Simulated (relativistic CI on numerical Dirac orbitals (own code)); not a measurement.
Radial Dirac CI calculation of Hs⁶²⁺.

Command:

```sh
python run_levels.py task.json out
```

Input:

```
atom Hs  Z=108  charge=62  electrons=46
nucleus A=269  rms_radius_fm=5.9666
hamiltonian dirac-coulomb  breit=on  qed=on  c_scale=1
orbitals kli  potential=per-configuration
slater_scale 1
correlation none
mixing on
grid step=0.006 r_max=2.4
scf mixing=0.4 start=green max_iterations=150 tolerance=2e-08 node_fill=0.05
configurations
  [Kr] 4d10
  [Kr] 4d9 4f
  [Ar] 3d10 4s2 4p5 4d10 4f
end
```

Output:

```
SCF 1: [Kr] 4d10
 iter      energy (Ha)   residual   last orbital (Ha)
    1    -39379.052296   9.58e+00   -247.57468
    2    -39690.390735   5.38e+00   -205.53908
    3    -39828.411549   2.45e-01   -159.83670
    4    -39828.776483   1.43e-01   -160.77529
    5    -39828.872456   1.20e-03   -159.57254
    6    -39828.872444   2.66e-04   -159.57193
    7    -39828.872438   9.85e-06   -159.56950
    8    -39828.872439   5.20e-07   -159.56956
    9    -39828.872439   3.60e-07   -159.56956
   10    -39828.872439   5.62e-10   -159.56956
SCF 2: [Kr] 4d9 4f
 iter      energy (Ha)   residual   last orbital (Ha)
    1    -39359.343718   9.57e+00   -237.12176
    2    -39673.091391   5.37e+00   -192.30437
    3    -39811.886166   2.52e-01   -144.64134
    4    -39812.290776   1.51e-01   -145.64872
    5    -39812.400440   1.72e-03   -144.37796
    6    -39812.400443   3.47e-04   -144.37203
    7    -39812.400439   1.90e-05   -144.36861
    8    -39812.400440   1.17e-06   -144.36877
    9    -39812.400440   5.94e-07   -144.36876
   10    -39812.400440   2.75e-09   -144.36876
SCF 3: [Ar] 3d10 4s2 4p5 4d10 4f
 iter      energy (Ha)   residual   last orbital (Ha)
    1    -39333.243204   9.57e+00   -237.12176
    2    -39648.547724   5.37e+00   -192.29435
    3    -39787.841451   2.52e-01   -144.68843
    4    -39788.271615   1.41e-01   -145.68197
    5    -39788.362807   1.29e-03   -144.43005
    6    -39788.362789   7.19e-04   -144.43000
    7    -39788.362784   2.85e-05   -144.42446
    8    -39788.362785   1.59e-06   -144.42469
    9    -39788.362785   6.05e-07   -144.42469
   10    -39788.362785   6.09e-09   -144.42468
orbital energies (Ha): 3p3/2 -368.6832  3d3/2 -343.5794  3d5/2 -329.3530  4s -209.2609  4p1/2 -201.5589  4p3/2 -175.8315  4d3/2 -164.2346  4d5/2 -159.5696
configuration averages (Ha): Dirac-Coulomb, Breit, QED
  4p6 4d10                    -39828.872439   67.111306   49.534848
  4p6 4d9 4f                  -39812.400440   66.997498   49.529044
  4p5 4d10 4f                 -39788.362785   66.827519   49.477685
levels: no., configuration, term, J, E (cm-1), weight
   1 4p6 4d10               1S   0                0.0  1.00
   2 4p6 4d9 4f             3P*  0          2875119.8  1.00
   3 4p6 4d9 4f             3P*  1          2928044.1  0.67
   4 4p6 4d9 4f             3H*  5          2971085.3  0.54
   5 4p6 4d9 4f             3D*  2          2986855.6  0.53
   6 4p6 4d9 4f             3F*  3          3024866.5  0.55
   7 4p6 4d9 4f             3G*  4          3031822.3  0.50
   8 4p6 4d9 4f             3H*  6          3255776.1  1.00
   9 4p6 4d9 4f             1D*  2          3272385.1  0.51
  10 4p6 4d9 4f             3F*  4          3329088.0  0.66
  11 4p6 4d9 4f             3G*  5          3352459.2  0.82
  12 4p6 4d9 4f             3D*  3          3361993.2  0.48
  13 4p6 4d9 4f             3D*  1          3502606.2  0.53
  14 4p6 4d9 4f             3H*  4          3958832.2  0.83
lowest total energy -39712.226285 Ha
end: converged
```

Against the reference input this run has: grid step 0.006. The reference run ends at -39712.225989 Ha with Breit and QED terms.
